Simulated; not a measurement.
Reactions of CH7NOSi (`NC[SiH2]O`).

Calculated with an electronic-structure code (gas phase, PBE0-D4/def2-TZVP geometries, no zero-point term in ΔE). CCSD(T)/CBS adds triple-zeta CCSD(T) − MP2 to the extrapolated MP2 energy (def2 sets, frozen cores). This one scheme is used for every species. Functionals use def2-TZVPP. For Ge outer-core shells are correlated without core-valence functions, which leaves a few kJ/mol of doubt a bond. Scalar relativity is left out up to krypton. One conformer a species, not always the lowest.

| reaction | B2PLYP (kJ/mol) | CCSD/CBS(def2) (kJ/mol) | CCSD(T)/CBS(def2) (kJ/mol) |
| --- | --- | --- | --- |
| `NC[SiH2]O` + `BF` → `NC[SiH2]BF` + H₂O | 131 | 125 | 123 |
| `NC[SiH2]O` + NH₃ → `NC[SiH2]N` + H₂O | 49 | 45 | 45 |
| `NC[SiH2]O` + `O=C[CH2][GeH3]` → `NC[SiH2][GeH3]` + `O=CCO` | 154 | 154 | 153 |
| `NC[SiH2]O` + `C[SiH2]C(N)=O` → `NC[SiH3]` + `C[SiH](O)C(N)=O` | -6 | -6 | -6 |
| `NC[SiH2]O` + `B[CH2][Zn][CH3]` → `B[SiH2]CN` + `[CH3][Zn][CH2]O` | 303 | 303 | 305 |
| `NC[SiH2]O` + `O[SiH](F)F` → `O[SiH2]O[SiH](F)F` + CH₃NH₂ | -136 | -136 | -133 |
| `NC[SiH2]O` + CH₃SH → `CSC[SiH2]O` + NH₃ | -43 | -47 | -50 |
| `NC[SiH2]O` + `C=C(O)[SiH2]O` → `NC[SiH](O)O` + `C=C[SiH2]O` | -173 | -180 | -178 |
| `NC[SiH2]O` + `[CH3][AlH2]` → `NC[SiH2][AlH2]` + CH₃OH | 199 | 198 | 197 |
| `NC[SiH2]O` + `O[Si](O)(O)O` → `O[SiH2]O[Si](O)(O)O` + CH₃NH₂ | -140 | -140 | -138 |

Largest T1 diagnostic: 0.015, for `C[SiH2]C(N)=O`.

Wall times of runs on species here (3 to 13 atoms): PBE0-D4/def2-TZVPP single point (28 runs), 0.2 to 5.5 s each on 2 to 4 threads, plus one NVIDIA H100 GPU for 2 of the runs; PBE0-D4/def2-TZVP vibrational analysis (17 runs), 0.8 s to 4.1 min each on 2 to 4 threads. They ran on various AMD EPYC, Arm Neoverse and Intel Xeon processors (where recorded). Some hosts and some GPUs were shared, so the times are rough. The program was a development build.
